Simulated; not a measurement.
Values are calculated unless marked as measured or tabulated.
All-electron atom: neutral copernicium in [Rn] 5f14 6d10 7s2 (a chosen configuration; the ground configuration is not known).

Code: a radial shooting solver on a logarithmic mesh with Libxc functionals. Model: scalar-relativistic Kohn-Sham, r2SCAN, spin-unpolarised, spherical densities, finite nucleus; meta-GGA in the generalised Kohn-Sham scheme; Fermi nuclear charge, rms radius 6.07 fm (estimated from 0.836 A^(1/3) + 0.57 fm).

Energy parts (eV):
total: -1276627.24
kinetic: 1689471.39
electron-nucleus: -3402566.85
Hartree: 455028.84
exchange-correlation: -18560.62

Orbitals (lengths in bohr, moments of r in powers of bohr; r(90%) holds 90 % of the orbital's charge):
[
 {"orbital": "1s", "occ.": "2", "eigenvalue (eV)": "-192337.6", "<r>": "0.009808", "<r^4>": "6.225e-08", "r(90%)": "0.0187"},
 {"orbital": "2s", "occ.": "2", "eigenvalue (eV)": "-39194.27", "<r>": "0.04118", "<r^4>": "7.571e-06", "r(90%)": "0.0652"},
 {"orbital": "2p", "occ.": "6", "eigenvalue (eV)": "-29445.89", "<r>": "0.04155", "<r^4>": "9.221e-06", "r(90%)": "0.0685"},
 {"orbital": "3s", "occ.": "2", "eigenvalue (eV)": "-10517.65", "<r>": "0.1075", "<r^4>": "0.0002696", "r(90%)": "0.159"},
 {"orbital": "3p", "occ.": "6", "eigenvalue (eV)": "-7911.747", "<r>": "0.1172", "<r^4>": "0.0004016", "r(90%)": "0.176"},
 {"orbital": "3d", "occ.": "10", "eigenvalue (eV)": "-6324.689", "<r>": "0.1083", "<r^4>": "0.0003253", "r(90%)": "0.167"},
 {"orbital": "4s", "occ.": "2", "eigenvalue (eV)": "-3007.414", "<r>": "0.2294", "<r^4>": "0.005029", "r(90%)": "0.328"},
 {"orbital": "4p", "occ.": "6", "eigenvalue (eV)": "-2162.919", "<r>": "0.2574", "<r^4>": "0.008178", "r(90%)": "0.371"},
 {"orbital": "4d", "occ.": "10", "eigenvalue (eV)": "-1556.566", "<r>": "0.2661", "<r^4>": "0.009992", "r(90%)": "0.391"},
 {"orbital": "4f", "occ.": "14", "eigenvalue (eV)": "-994.3846", "<r>": "0.2528", "<r^4>": "0.009117", "r(90%)": "0.384"},
 {"orbital": "5s", "occ.": "2", "eigenvalue (eV)": "-776.0288", "<r>": "0.4546", "<r^4>": "0.07384", "r(90%)": "0.639"},
 {"orbital": "5p", "occ.": "6", "eigenvalue (eV)": "-497.3554", "<r>": "0.5252", "<r^4>": "0.1343", "r(90%)": "0.742"},
 {"orbital": "5d", "occ.": "10", "eigenvalue (eV)": "-276.4032", "<r>": "0.5922", "<r^4>": "0.2305", "r(90%)": "0.852"},
 {"orbital": "6s", "occ.": "2", "eigenvalue (eV)": "-137.4405", "<r>": "0.9309", "<r^4>": "1.314", "r(90%)": "1.31"},
 {"orbital": "5f", "occ.": "14", "eigenvalue (eV)": "-73.6246", "<r>": "0.7093", "<r^4>": "0.5765", "r(90%)": "1.07"},
 {"orbital": "6p", "occ.": "6", "eigenvalue (eV)": "-62.5897", "<r>": "1.170", "<r^4>": "3.459", "r(90%)": "1.67"},
 {"orbital": "7s", "occ.": "2", "eigenvalue (eV)": "-9.6132", "<r>": "2.438", "<r^4>": "72.06", "r(90%)": "3.58"},
 {"orbital": "6d", "occ.": "10", "eigenvalue (eV)": "-8.4068", "<r>": "1.744", "<r^4>": "23.51", "r(90%)": "2.67"}
]

The highest occupied level is 6d at -8.407 eV. The electron density at the nucleus is 4.052e+07 e/bohr^3 (large components only). The density falls to 0.001 e/bohr^3 at r = 4.27 bohr. Summed over all electrons, <r^2> = 77.53 bohr^2, which gives a Langevin (diamagnetic) susceptibility term of -61.4 x 10^-6 cm^3/mol.

Time and hardware: the run behind this needed 0.23 s of wall time on one thread (processor not recorded).
